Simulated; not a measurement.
Isolated molecules relaxed with PBE0-D4/def2-TZVP; ΔE leaves out vibrations. CCSD(T)/CBS is the MP2 limit (def2-TZVPP, def2-QZVPP) plus CCSD(T) − MP2 in def2-TZVPP, frozen cores. This one scheme is used for every species. Double bonds are as drawn, so ΔE can hold a change between cis and trans.

Consider the substitution at a C–Si bond: `C/N=C\[SiH3]` + HCl → `C/N=C/Cl` + SiH₄.

```tsv
species	HF/def2-SVP energy (Eh)
`C/N=C\[SiH3]`	-422.95923
HCl	-459.93826
`C/N=C/Cl`	-591.73816
SiH₄	-291.15391
```

Question: Work out ΔE.

Answer: ΔE = (-591.73816) + (-291.15391) − (-422.95923) − (-459.93826) = 0.00542 Eh = +14.2 kJ/mol. CCSD(T)/CBS gives +23.2 kJ/mol.

Question: What do rigid-rotor, harmonic-oscillator terms from PBE0-D4/def2-TZVP frequencies (298.15 K, 1 bar) make of the CCSD(T)/CBS value? (Estimate.)

Answer: The calculation gave: ΔZPE = +0.9 kJ/mol, ΔH = +22.6 kJ/mol, ΔS = -7 J/(mol·K), ΔG = +24.6 kJ/mol.

Largest T1 diagnostic among the species: 0.012.

The D4 term adds +5.4 kJ/mol with B3LYP and +3.0 kJ/mol with PBE0; it sums over pairs of atoms, weighted by their polarisabilities, and B3LYP, whose exchange is more repulsive, gets the larger term. In def2-TZVPP, CCSD(T) changes the Hartree–Fock value by +9.7 kJ/mol (the triples alone add −0.3 kJ/mol) and MP2 changes it by +6.4 kJ/mol. At CCSD(T), def2-SVP lies −8.2 kJ/mol from the extrapolated value and def2-TZVPP −1.7 kJ/mol.

B3LYP here is the variant with VWN-RPA as its local correlation; programs differ in this.

Wall-clock times of runs on species here (2 to 11 atoms): CCSD(T)/def2-SVP single point (4 runs), 0.1 to 4.7 s each; CCSD(T)/def2-QZVPP single point (2 runs), 0.95 to 12 s each; CCSD(T)/def2-TZVPP single point (4 runs), 0.25 s to 8.3 min each; PBE0-D4/def2-TZVP vibrational analysis (4 runs), 1.5 s to 3.1 min each. They ran on 2 threads of AMD EPYC 7B13 or Arm Neoverse V1 (where recorded). Some hosts were shared, so the times are rough. The program was a development build.
